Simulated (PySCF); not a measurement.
Computed with B3LYP-D3(BJ)/def2-TZVP // TPSS-D3(BJ)/def2-SVP run with PySCF 2.14.0. Isolated molecules, 0 K electronic values unless said otherwise. B3LYP has the VWN-RPA correlation part, as in Gaussian. 

Reference species: [Cu(NH3)(Cl)] (neutral, multiplicity 1).

| Quantity | Value |
|---|---|
| LUMO | -1.23 eV |
| mean distance from the central atom to its bonded neighbours | 2.014 Å |

Changed species: [Cu(CNH)(CN)] (L = CNH, X = CN; the reference has L = NH3, X = Cl).

**Question.** Give the shifts of the LUMO and mean distance from the central atom to its bonded neighbours.

**Answer.** the LUMO falls by 1.13 eV, to -2.36 eV; the mean distance from the central atom to its bonded neighbours drops by 0.167 Å, to 1.847 Å.
